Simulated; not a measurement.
Reactions of CH$_{8}$N$_{2}$Si$_{2}$, SMILES `C=N[SiH](N)[SiH3]`.

Isolated molecules relaxed with PBE0-D4/def2-TZVP; ΔE leaves out vibrations. CCSD(T)/CBS is the MP2 limit (def2-TZVPP, def2-QZVPP) plus CCSD(T) − MP2 in def2-TZVPP, frozen cores. This one scheme is used for every species. For Br outer-core shells are correlated without core-valence functions, which leaves a few kJ/mol of doubt a bond. Scalar relativity is left out up to krypton. Each species was taken in one conformer, which may not be the lowest.

(1) Order these by ΔE at CCSD(T)/CBS, lowest first. (Best estimate.)
A. `C=N[SiH](N)[SiH3]` + `O[SiH3]` → `N[SiH]([SiH3])O[SiH3]` + `C=N`
B. `C=N[SiH](N)[SiH3]` + H₂S → `N[SiH]([SiH3])S` + `C=N`
C. `C=N[SiH](N)[SiH3]` + `C[NH][AlH][OH]` → `C[NH][AlH][O][SiH3]` + `C=N[SiH2]N`
D. `C=N[SiH](N)[SiH3]` + `[CH3][Al]([F])[SH]` → `[CH3][Al]([F])[S][SiH3]` + `C=N[SiH2]N`
E. `C=N[SiH](N)[SiH3]` → `C=N[SiH2]N` + `[SiH2]`
F. `C=N[SiH](N)[SiH3]` → `N=C([SiH3])[SiH2]N`
G. `C=N[SiH](N)[SiH3]` + `CCBr` → `[SiH3]CCBr` + `C=N[SiH2]N`

Largest T1 diagnostic: 0.014, for `[SiH2]`.

Results:

(1) C (-117.6 kJ/mol), A (-77.9 kJ/mol), D (-65.8 kJ/mol), B (-20.5 kJ/mol), G (+3.9 kJ/mol), F (+59.8 kJ/mol), E (+231.2 kJ/mol).

Wall times of runs on species here: PBE0-D4/def2-TZVP vibrational analysis (10 runs), 0.9 s to 2.3 min each. They ran on 2 to 4 threads of various Arm Neoverse and Intel Xeon processors (where recorded). Some shared hosts; development build.
